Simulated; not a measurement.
**A rate constant, worked out**

An elementary step of GeH$_{3}$SF, closed shell (GeH₃SF ([F][GeH2][SH]) → GeH₂S ([S][GeH2]) + HF; Ge–F, S–H broken or loosened, F–H formed or tightened). The start structure is the reactant molecule, and the electronic barrier above it is 1.703 eV by CCSD(T) at an estimated basis limit (MP2 extrapolated from triple and quadruple zeta, plus CCSD(T) − MP2 in triple zeta). Program: an electronic-structure code. Basis: def2-TZVPP and def2-QZVPP. Cores are frozen in the correlated methods. Filled d shells of the heavier atoms are correlated. The def2 sets are not built for correlating such inner shells, so the correlated values are less sure here. Extrapolation: Hartree–Fock as exp(−7.88 √X), correlation as X^−2.97. Harmonic wavenumbers at PBE0-D4/def2-TZVP, in cm⁻¹:

Start: 172, 202, 424, 476, 662, 692, 769, 807, 849, 2181, 2201, 2717.

Saddle: 439i, 298, 429, 532, 533, 678, 798, 846, 926, 1837, 2157, 2160.

Task: Work out the transition-state-theory rate constant at 300 K from these numbers alone (harmonic vibrations; rotation, path degeneracy and anharmonicity left out), and the Wigner tunnelling factor. Use 1 cm⁻¹ = 1.2398 × 10⁻⁴ eV and k_B = 8.617 × 10⁻⁵ eV/K.

Result: Zero-point energies, half the sums: start 12152/2 cm⁻¹ = 0.7533 eV; saddle, real modes only, 11194/2 cm⁻¹ = 0.6939 eV.
Barrier with zero-point energy: 1.703 + 0.6939 − 0.7533 = 1.6436 eV.
k_BT = 0.02585 eV, so the barrier is 63.58 k_BT.
Vibrational partition functions from the zero-point level, ln q = −Σ ln(1 − exp(−hν/k_BT)): start 1.445, saddle 0.663.
k = (k_BT/h) exp(ln q‡ − ln q) exp(−E0/k_BT), with log₁₀(k_BT/h in s⁻¹) = 12.80: log₁₀ k = 12.80 + (-0.782 − 63.58)/2.3026 = -15.15, so k ≈ 7 × 10^(-16) s⁻¹.
Wigner factor: 1 + (hν‡/k_BT)²/24 = 1 + (2.11)²/24 = 1.18. A change of 1 kcal/mol (0.043 eV) in the barrier would change k by a factor of 5.4 at this temperature.

T1 diagnostic: at most 0.016.

Labels in which every atom is bracketed show which atoms are joined, not bond orders.

For scale, one of the runs: CCSD(T)/def2-TZVPP, 163 basis functions, launched by `dft run in.yaml --threads 2 --pin off --events-out ev --progress --plain --max-ram 4352MiB`. Time: 43 s of wall clock on 2 CPU threads of an Arm Neoverse V2; the host was shared. Peak host memory: 1.2 GiB.
